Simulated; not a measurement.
Q: Coulomb parameter of the 5f shell of the berkelium ion Bk3+ in the model configuration [Rn] 5f7 7p1, as a second difference U = [E(n + 1) + E(n - 1) - 2 E(n)] / (1)^2 with all orbitals relaxed. "Bare": the charge of the atom changes with n. "Screened": the 7p shell takes up the change at fixed total charge, which measures U(5f,5f) + U(7p,7p) - 2 U(5f,7p). Calculated with a radial shooting solver on a logarithmic mesh with Libxc functionals: scalar-relativistic Kohn-Sham, PBEsol, spin-unpolarised, spherical densities, finite nucleus; Fermi nuclear charge, rms radius 5.82 fm (estimated from 0.836 A^(1/3) + 0.57 fm). Estimate both.

A: U(bare) = 15.575 eV, U(screened by 7p) = 5.765 eV, against the Slater integral F0(5f,5f) = 22.146 eV with frozen orbitals.

Cost: 5 timed runs behind this took 0.19 to 0.2 s of wall time each (median 0.19 s), on one thread (processor not recorded).
